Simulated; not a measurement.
**Nudged elastic band run: ClF2H3OSi**

The input (input.yaml):

```yaml
crystal:
  periodic: [false, false, false]
  atoms:
    - { symbol: Si, position_ang: [-0.398889, -0.495073, -0.200531] }
    - { symbol: O, position_ang: [-0.135319, -0.166588, 1.349954] }
    - { symbol: H, position_ang: [-0.821735, -0.055843, 1.989074] }
    - { symbol: F, position_ang: [0.998801, -0.509926, -0.932952] }
    - { symbol: Cl, position_ang: [-1.619291, 0.853554, -1.095003] }
    - { symbol: F, position_ang: [-1.052624, -1.926644, -0.382991] }
    - { symbol: H, position_ang: [1.636958, 2.949581, 2.018535] }
    - { symbol: H, position_ang: [1.406698, 2.247041, 1.912114] }
basis:
  gaussian: { orbitals: def2-SVP }
hamiltonian:
  xc: hf
neb:
  order_check: false
  images: 7
  f_tol: 0.03
  max_iterations: 60
  final_atoms:
    - { symbol: Si, position_ang: [-0.35092591, 0.60883554, -0.37824959] }
    - { symbol: O, position_ang: [0.68062172, 0.38611245, 2.25402562] }
    - { symbol: H, position_ang: [1.38252361, -0.24497409, 2.18193038] }
    - { symbol: F, position_ang: [0.87983149, -0.3996842, -0.44466666] }
    - { symbol: Cl, position_ang: [-1.10238846, 0.71068459, -2.27920918] }
    - { symbol: F, position_ang: [-1.49210276, -0.05561026, 0.51189424] }
    - { symbol: H, position_ang: [0.01902214, 1.93490135, 0.06309287] }
    - { symbol: H, position_ang: [-0.00198283, -0.04416338, 2.74938232] }
  initial_path:
    images:
      - { positions_ang: [[-0.398889, -0.495073, -0.200531], [-0.135319, -0.166588, 1.349954], [-0.821735, -0.055843, 1.989074], [0.998801, -0.509926, -0.932952], [-1.619291, 0.853554, -1.095003], [-1.052624, -1.926644, -0.382991], [1.636958, 2.949581, 2.018535], [1.406698, 2.247041, 1.912114]] }
      - { positions_ang: [[-0.30912398, -0.38181371, -0.14292147], [-0.07399165, -0.09795317, 1.52466733], [-0.80872016, -0.07955377, 2.10986896], [1.1031875, -0.40153272, -0.85171776], [-1.49138756, 1.04908618, -1.00342463], [-0.99308926, -1.78933433, -0.37369611], [1.38916852, 2.59500655, 1.61894995], [1.19855559, 2.00219696, 1.77647372]] }
      - { positions_ang: [[-0.21935896, -0.26855441, -0.08531194], [-0.0126643, -0.02931834, 1.69938066], [-0.79570532, -0.10326454, 2.23066392], [1.20757399, -0.29313944, -0.77048352], [-1.36348411, 1.24461836, -0.91184626], [-0.93355451, -1.65202466, -0.36440122], [1.14137905, 2.2404321, 1.21936491], [0.99041317, 1.75735293, 1.64083344]] }
      - { positions_ang: [[-0.12959394, -0.15529512, -0.02770241], [0.04866305, 0.03931649, 1.874094], [-0.78269049, -0.12697531, 2.35145888], [1.31196049, -0.18474616, -0.68924927], [-1.23558067, 1.44015053, -0.82026788], [-0.87401977, -1.51471499, -0.35510633], [0.89358957, 1.88585766, 0.81977986], [0.78227076, 1.51250889, 1.50519315]] }
      - { positions_ang: [[-0.03982892, -0.04203582, 0.02990713], [0.1099904, 0.10795132, 2.04880733], [-0.76967565, -0.15068608, 2.47225385], [1.41634698, -0.07635288, -0.60801503], [-1.10767723, 1.63568271, -0.72868951], [-0.81448503, -1.37740532, -0.34581144], [0.6458001, 1.53128321, 0.42019481], [0.57412834, 1.26766486, 1.36955287]] }
      - { positions_ang: [[-0.11760317, 0.12068202, -0.07213205], [0.25264823, 0.17749161, 2.1001119], [-0.23162583, -0.17425808, 2.39967298], [1.28221811, -0.15718571, -0.56717794], [-1.10635504, 1.40443318, -1.11631943], [-0.98388946, -1.04695656, -0.13138502], [0.48910561, 1.63218774, 0.33091933], [0.43010055, 0.9397078, 1.71451024]] }
      - { positions_ang: [[-0.19537741, 0.28339986, -0.17417123], [0.39530606, 0.24703189, 2.15141647], [0.30642398, -0.19783008, 2.32709211], [1.14808924, -0.23801854, -0.52634085], [-1.10503284, 1.17318365, -1.50394935], [-1.1532939, -0.71650779, 0.0830414], [0.33241112, 1.73309228, 0.24164384], [0.28607276, 0.61175074, 2.0594676]] }
      - { positions_ang: [[-0.27315166, 0.4461177, -0.27621041], [0.53796389, 0.31657217, 2.20272105], [0.8444738, -0.22140209, 2.25451125], [1.01396037, -0.31885137, -0.48550375], [-1.10371065, 0.94193412, -1.89157926], [-1.32269833, -0.38605902, 0.29746782], [0.17571663, 1.83399681, 0.15236836], [0.14204496, 0.28379368, 2.40442496]] }
      - { positions_ang: [[-0.35092591, 0.60883554, -0.37824959], [0.68062172, 0.38611245, 2.25402562], [1.38252361, -0.24497409, 2.18193038], [0.87983149, -0.3996842, -0.44466666], [-1.10238846, 0.71068459, -2.27920918], [-1.49210276, -0.05561026, 0.51189424], [0.01902214, 1.93490135, 0.06309287], [-0.00198283, -0.04416338, 2.74938232]] }
```

Launched with:

```bash
$ dft run input.yaml --threads 1 --pin off --max-ram 2048MiB --backend cpu --events-out ev --progress --plain --runs-dir out
```

Output, in part (warnings, iteration lines, the closing report on the highest movable image, with atoms numbered from 0):

```
NEB end point (image 0): max|allowed force component| = 5.434e-3 eV/Å (the criterion of neb.relax_end_points is 1.000e-2)
NEB end point (image 8): max|allowed force component| = 1.486e-2 eV/Å (the criterion of neb.relax_end_points is 1.000e-2)
NEB iter   1: max|band force component| = 3.054e2 eV/Å  barrier→ = 77.8439 eV  barrier← = 77.3376 eV  Δτ_max = 0.2000 Å  (284 SCF iters)
NEB iter   2: max|band force component| = 1.941e2 eV/Å  barrier→ = 50.3804 eV  barrier← = 49.8740 eV  Δτ_max = 0.2000 Å  (204 SCF iters)
NEB iter   3: max|band force component| = 5.878e1 eV/Å  barrier→ = 15.8953 eV  barrier← = 15.3890 eV  Δτ_max = 0.1954 Å  (198 SCF iters)
NEB iter   4: max|band force component| = 3.497e1 eV/Å  barrier→ = 7.4263 eV  barrier← = 6.9200 eV  Δτ_max = 0.2000 Å  (205 SCF iters)
NEB iter   5: max|band force component| = 1.456e1 eV/Å  barrier→ = 3.6328 eV  barrier← = 3.1265 eV  Δτ_max = 0.1949 Å  (194 SCF iters)
NEB iter   6: max|band force component| = 7.174e0 eV/Å  barrier→ = 4.1464 eV  barrier← = 3.6401 eV  Δτ_max = 0.0997 Å  (202 SCF iters)
NEB iter   7: max|band force component| = 6.261e0 eV/Å  barrier→ = 3.9162 eV  barrier← = 3.4099 eV  Δτ_max = 0.0508 Å  (205 SCF iters)
NEB iter   8: max|band force component| = 4.461e0 eV/Å  barrier→ = 3.5661 eV  barrier← = 3.0598 eV  Δτ_max = 0.0501 Å  (193 SCF iters)
NEB iter   9: max|band force component| = 3.174e0 eV/Å  barrier→ = 3.1319 eV  barrier← = 2.6256 eV  Δτ_max = 0.1017 Å  (193 SCF iters)
NEB iter  10: max|band force component| = 3.136e0 eV/Å  barrier→ = 2.6492 eV  barrier← = 2.1429 eV  Δτ_max = 0.1006 Å  (195 SCF iters)
NEB iter  11: max|band force component| = 3.942e0 eV/Å  barrier→ = 2.4170 eV  barrier← = 1.9106 eV  Δτ_max = 0.0508 Å  (200 SCF iters)
NEB iter  12: max|band force component| = 1.368e0 eV/Å  barrier→ = 2.1849 eV  barrier← = 1.6785 eV  Δτ_max = 0.1004 Å  (189 SCF iters)
NEB iter  13: max|band force component| = 9.973e-1 eV/Å  barrier→ = 1.9512 eV  barrier← = 1.4448 eV  Δτ_max = 0.1991 Å  (202 SCF iters)
NEB iter  14: max|band force component| = 1.017e0 eV/Å  barrier→ = 1.7190 eV  barrier← = 1.2126 eV  Δτ_max = 0.0995 Å  (200 SCF iters)
NEB iter  15: max|band force component| = 5.721e-1 eV/Å  barrier→ = 1.6552 eV  barrier← = 1.1489 eV  CI = image 4  Δτ_max = 0.1983 Å  (202 SCF iters)
NEB iter  16: max|band force component| = 3.539e0 eV/Å  barrier→ = 2.3794 eV  barrier← = 1.8731 eV  CI = image 4  Δτ_max = 0.1025 Å  (193 SCF iters)
NEB iter  17: max|band force component| = 3.194e0 eV/Å  barrier→ = 2.7053 eV  barrier← = 2.1990 eV  CI = image 4  Δτ_max = 0.2000 Å  (199 SCF iters)
NEB iter  18: max|band force component| = 1.864e0 eV/Å  barrier→ = 2.9747 eV  barrier← = 2.4684 eV  CI = image 4  Δτ_max = 0.1513 Å  (213 SCF iters)
NEB iter  19: max|band force component| = 5.928e-1 eV/Å  barrier→ = 2.8804 eV  barrier← = 2.3741 eV  CI = image 4  Δτ_max = 0.0813 Å  (199 SCF iters)
NEB iter  20: max|band force component| = 3.765e-1 eV/Å  barrier→ = 2.8548 eV  barrier← = 2.3484 eV  CI = image 4  Δτ_max = 0.0926 Å  (204 SCF iters)
NEB iter  21: max|band force component| = 2.067e-1 eV/Å  barrier→ = 2.8477 eV  barrier← = 2.3413 eV  CI = image 4  Δτ_max = 0.0613 Å  (214 SCF iters)
NEB iter  22: max|band force component| = 1.829e-1 eV/Å  barrier→ = 2.8450 eV  barrier← = 2.3387 eV  CI = image 4  Δτ_max = 0.0896 Å  (213 SCF iters)
NEB iter  23: max|band force component| = 2.084e-1 eV/Å  barrier→ = 2.8448 eV  barrier← = 2.3384 eV  CI = image 4  Δτ_max = 0.0449 Å  (211 SCF iters)
NEB iter  24: max|band force component| = 1.275e-1 eV/Å  barrier→ = 2.8445 eV  barrier← = 2.3382 eV  CI = image 4  Δτ_max = 0.0448 Å  (203 SCF iters)
NEB iter  25: max|band force component| = 1.056e-1 eV/Å  barrier→ = 2.8442 eV  barrier← = 2.3379 eV  CI = image 4  Δτ_max = 0.0444 Å  (202 SCF iters)
NEB iter  26: max|band force component| = 8.441e-2 eV/Å  barrier→ = 2.8440 eV  barrier← = 2.3377 eV  CI = image 4  Δτ_max = 0.0445 Å  (213 SCF iters)
NEB iter  27: max|band force component| = 1.249e-1 eV/Å  barrier→ = 2.8440 eV  barrier← = 2.3376 eV  CI = image 4  Δτ_max = 0.0222 Å  (194 SCF iters)
NEB iter  28: max|band force component| = 6.524e-2 eV/Å  barrier→ = 2.8438 eV  barrier← = 2.3374 eV  CI = image 4  Δτ_max = 0.0444 Å  (194 SCF iters)
NEB iter  29: max|band force component| = 5.018e-2 eV/Å  barrier→ = 2.8437 eV  barrier← = 2.3374 eV  CI = image 4  Δτ_max = 0.0445 Å  (192 SCF iters)
NEB iter  30: max|band force component| = 1.980e-2 eV/Å  barrier→ = 2.8437 eV  barrier← = 2.3373 eV  CI = image 4  Δτ_max = 0.0022 Å  (172 SCF iters)
NEB iter  31: max|band force component| = 1.980e-2 eV/Å  barrier→ = 2.8437 eV  barrier← = 2.3373 eV  CI = image 4  Δτ_max = 0.0000 Å  (250 SCF iters)
Total energy: -27852.39011739 eV, -1023.5564577859 hartree
Atom 0 at    -0.027266     0.250532     0.033394 Å, force     0.005078    -0.000329     0.003018 eV/Å
Atom 1 at    -0.200428     0.259933     1.789398 Å, force     0.004669     0.002361     0.001516 eV/Å
Atom 2 at    -0.374457    -0.429880     2.422614 Å, force    -0.002825    -0.001722    -0.002063 eV/Å
Atom 3 at     1.370334    -0.278528    -0.529317 Å, force    -0.001673    -0.000189     0.000161 eV/Å
Atom 4 at    -1.149941     1.455404    -1.184584 Å, force    -0.002638    -0.003682    -0.001520 eV/Å
Atom 5 at    -0.867707    -1.119445    -0.112487 Å, force    -0.002105     0.003039    -0.001525 eV/Å
Atom 6 at     0.774251     1.603911     0.648090 Å, force     0.001212     0.003045     0.000348 eV/Å
Atom 7 at     0.489813     1.154176     1.591092 Å, force    -0.001718    -0.002524     0.000064 eV/Å
Dipole moment:     0.028070     0.069319     0.915639 e Å
```

It converged. The band force fell under the threshold earlier too, but the program's further tests of the path sent the band on. Neighbouring images differ by up to 2.4 eV, so the band resolves the path poorly. A vibrational analysis at the climbing image gives one clearly imaginary mode, 1871i cm⁻¹: a first-order saddle point. The orbitals stay closed-shell, which can raise the energy where a bond breaks towards radicals; this wasn't checked here.

Final band (atoms are numbered from 1 in the order of the input):

```tsv
image	path coordinate (Å)	energy (kcal/mol)	Si1–O2 (Å)	H7–H8 (Å)	Si1–H7 (Å)
0	0.00	0.0	1.61	0.75	4.58
1	1.07	0.2	1.61	0.75	3.96
2	2.15	0.3	1.61	0.75	3.46
3	3.22	9.4	1.62	0.74	2.54
4	4.29	65.6	1.76	1.08	1.69
5	5.45	28.7	2.19	2.08	1.46
6	6.61	14.3	2.76	2.66	1.45
7	7.77	12.7	2.85	3.04	1.45
8	8.93	11.7	2.84	3.34	1.45
```

Run time: 5 min on 1 thread of Intel(R) Xeon(R) Platinum 8488C (Sapphire Rapids), with other jobs on the host, peak memory 0.2 GiB.
